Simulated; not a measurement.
These are CAM-B3LYP-D3(BJ)/def2-SVP // PBE-D3(BJ)/def2-SVP values and carry that method's errors. All species are isolated molecules in the gas phase. One relaxed conformer stands for a flexible species; it need not be the lowest.  In the def2 sets, heavy atoms carry core potentials.

Reference species: football cage [(HSn)11(methylSn)O14(OH)6]2+, five-coordinate site (charge +2, multiplicity 1).

```
Quantity           Value
-------------  ---------
HOMO–LUMO gap    8.27 eV
LUMO            -6.42 eV
HOMO           -14.69 eV
```

After one change: the HOMO–LUMO gap drops by 1.87 eV; the LUMO goes up by 0.06 eV; the HOMO goes up by 1.93 eV.

### Question
Name the change that produced these shifts. The new species is one of these.
A. football cage [(HSn)11(vinylSn)O14(OH)6]2+, five-coordinate site
B. football cage [(HSn)11(benzylSn)O14(OH)6]2+, five-coordinate site
C. football cage [(HSn)11(isopropylSn)O14(OH)6]2+, five-coordinate site
D. football cage [(HSn)11(trifluoromethylSn)O14(OH)6]2+, five-coordinate site

### Answer
B, football cage [(HSn)11(benzylSn)O14(OH)6]2+, five-coordinate site
